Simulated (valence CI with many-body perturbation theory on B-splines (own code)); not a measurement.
**Which ion has this spectrum?**

A relativistic CI+MBPT calculation for an atom or ion with 13 electrons gives these levels (× 10³ cm⁻¹):

```tsv
J	Parity	E	g
1/2	odd	0.00	0.62
1/2	even	2380.6	2.00
3/2	odd	15326	1.30
3/2	even	17295	1.57
5/2	even	17530	1.30
3/2	even	17703	0.96
1/2	even	17905	1.30
3/2	even	18302	0.84
3/2	odd	19857	0.59
5/2	odd	20111	0.99
3/2	odd	20135	1.16
1/2	odd	20477	0.41
3/2	odd	20660	1.25
5/2	even	21122	1.17
```

The energies are calculated, and their last digits are not significant.

Task: Which is it?
A. Lr90+
B. Sg93+
C. Db92+
D. Md88+

Result: A. Lr90+, ground level (3s^2 3p1/2) J=1/2.

Timing: the calculation behind this took 1.7 min of wall time on one thread of Arm Neoverse V1. The host was shared, so the time is rough.
